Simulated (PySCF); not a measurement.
## Computed structure and properties of Tm(OCH3)3(H2O)

System: Tm(OCH3)3(H2O) (singlet in the valence; each metal's 4f electrons, 12 of them, lie in its core potential, out of spins and levels); start: template (Cs). Method: PySCF 2.14.0, RKS PBE0, Tm lcecp-1-SVP with ECP58, O def2-SVP, C def2-SVP, H def2-SVP; non-relativistic Hamiltonian with scalar-relativistic core potentials where named; density fitting; no spin-orbit coupling.

Input of the relaxation:

```python
mol = gto.M(atom='''
Tm    -0.08347     0.08347    -0.08347
O      1.08533     1.25227     1.08533
C      1.89943     2.06637     1.89943
H      2.52863     2.69557     1.27003
H      1.27003     2.69557     2.52863
H      2.52863     1.43697     2.52863
O     -1.25227    -1.08533     1.08533
C     -2.06637    -1.89943     1.89943
H     -2.69557    -2.52863     1.27003
H     -1.43697    -2.52863     2.52863
H     -2.69557    -1.27003     2.52863
O      1.08533    -1.08533    -1.25227
C      1.89943    -1.89943    -2.06637
H      1.68963    -1.68963    -3.11517
H      2.94823    -1.68963    -1.85657
H      1.68963    -2.94823    -1.85657
O     -1.47487     1.47487    -1.47487
H     -1.27107     2.35997    -1.81557
H     -2.35997     1.27107    -1.81557''',
    basis={'Tm': 'lcecp-1-SVP', 'O': 'def2-SVP', 'C': 'def2-SVP', 'H': 'def2-SVP'},
    ecp={'Tm': 'lcecp-1-SVP'},
    charge=0, spin=0)
mf = dft.RKS(mol, xc='PBE0')
mf.grids.atom_grid = (50, 194)  # f atoms: unpruned, at least (60, 302)
mf = mf.density_fit()  # fitting sets: Tm AutoAux, O def2-universal-JKFIT, C def2-universal-JKFIT, H def2-universal-JKFIT
mf.conv_tol = 1e-08; mf.max_cycle = 55
mf.kernel(dm0)  # dm0: converged density of the start geometry
# quasi-Newton relaxation in Cartesian coordinates to a largest gradient under 0.00045 Eh/bohr, steps kept in the point group
```

Run from Python with OMP_NUM_THREADS=4; the lines above give its settings. Where DIIS fails, smearing, a level shift and second-order steps follow.
It took 5.7 min on 4 threads of Intel(R) Xeon(R) Platinum 8488C (Sapphire Rapids) (shared host), from the converged density of the start.

Course of the relaxation:

| step | energy above end (eV) | largest force component within the symmetry (eV/Å) |
| --- | --- | --- |
| 0 | 0.3462 | 1.358 |
| 1 | 0.1438 | 0.490 |
| 2 | 0.0937 | 0.319 |
| 3 | 0.0615 | 0.266 |
| 4 | 0.0304 | 0.131 |
| 5 | 0.0252 | 0.057 |
| 6 | 0.0224 | 0.052 |
| 7 | 0.0186 | 0.083 |
| 29 | 0.0005 | 0.026 |
| 30 | 0.0003 | 0.018 |
| 31 | 0.0003 | 0.081 |
| 32 | 0.0001 | 0.023 |
| 33 | 0.0000 | 0.012 |
| 34 | 0.0000 | 0.012 |
(The steps between are left out.)

Relaxed geometry (Cs):

```xyz
19

Tm    0.1544   -0.1544   -0.0111
O     1.1090    1.3485    0.9785
C     1.8447    2.2321    1.7322
H     2.6366    2.7346    1.1395
H     1.2165    3.0358    2.1699
H     2.3545    1.7364    2.5833
O    -1.3485   -1.1090    0.9785
C    -2.2321   -1.8447    1.7322
H    -2.7346   -2.6366    1.1395
H    -1.7364   -2.3545    2.5833
H    -3.0358   -1.2165    2.1699
O     1.2204   -1.2204   -1.3697
C     1.9952   -1.9952   -2.1989
H     1.7914   -1.7914   -3.2700
H     3.0798   -1.8211   -2.0449
H     1.8211   -3.0798   -2.0449
O    -1.3541    1.3541   -1.0982
H    -1.1999    2.2943   -0.9407
H    -2.2943    1.1999   -0.9407
```

| contact | Å |
| --- | --- |
| Tm1–O2 (OCH3) | 2.037 |
| Tm1–O7 (OCH3) | 2.037 |
| Tm1–O12 (OCH3) | 2.029 |
| Tm1–O17 (H2O) | 2.394 |

On the finer grid (75, 302):

* HOMO: -6.54 eV
* LUMO: -0.54 eV
* Dipole about the centre of mass: 4.45 D
* Set of Mulliken populations of Tm1 outside the core potential: s 2.19, p 6.40, d 1.26, f 0.07
* D3(BJ) dispersion energy (not in the energies): -0.288 eV

```tsv
atom	Mulliken (e)	Löwdin (e)	spin (e)
Tm1	1.08	0.53	0.00
O2	-0.61	-0.34	0.00
C3	0.16	0.05	0.00
H4	0.01	0.00	0.00
H5	0.00	0.00	0.00
H6	0.01	0.01	0.00
O7	-0.61	-0.34	0.00
C8	0.16	0.05	0.00
H9	0.01	0.00	0.00
H10	0.01	0.01	0.00
H11	0.00	0.00	0.00
O12	-0.61	-0.33	0.00
C13	0.16	0.05	0.00
H14	0.01	0.00	0.00
H15	0.01	0.01	0.00
H16	0.01	0.01	0.00
O17	-0.28	0.02	0.00
H18	0.23	0.13	0.00
H19	0.23	0.13	0.00
```

The 4f levels lie in the core potential and are missing. Their spin isn't counted.

No frequency check is given here. The steps kept the symmetry Cs of the start, so a lower state may lie off it.

Taking off one OCH3 (charge -1, singlet; the rest: singlet) in vacuum, both parts rigid, costs 9.67 eV; the small basis without counterpoise inflates it. Most of it is the attraction of opposite charges; other ways to part are cheaper, and one spin state was tried for the rest.

Rigid scan of OCH3 along the line from its metal, all other atoms held (where the atom bridges, its other bond changes as well):

distance to O2 (Å), energy (eV) and a bar:
```
     1.74      1.353 ##########
     1.84      0.510 ####
     1.94      0.108 #
     2.04      0.000 
     2.14      0.082 #
     2.24      0.285 ##
     2.44      0.873 ######
     2.74      1.874 #############
     3.14      3.079 ######################
     3.64      4.241 ##############################
```

Taking off one H2O (charge 0, singlet; the rest: singlet) in vacuum, both parts rigid, costs 1.24 eV; the small basis without counterpoise inflates it.

Rigid scan of H2O along the line from its metal, all other atoms held (where the atom bridges, its other bond changes as well):

(distance to O17 (Å), energy (eV)): (2.09, 0.378), (2.19, 0.141), (2.29, 0.030), (2.39, 0.000), (2.49, 0.022), (2.59, 0.074), (2.79, 0.221), (3.09, 0.453), (3.49, 0.700), (3.99, 0.904)

One start shape was tried, so this needn't be the lowest isomer.

An lcecp potential fixes the number of 4f electrons, so in runs with it no electron can move into or out of that shell.
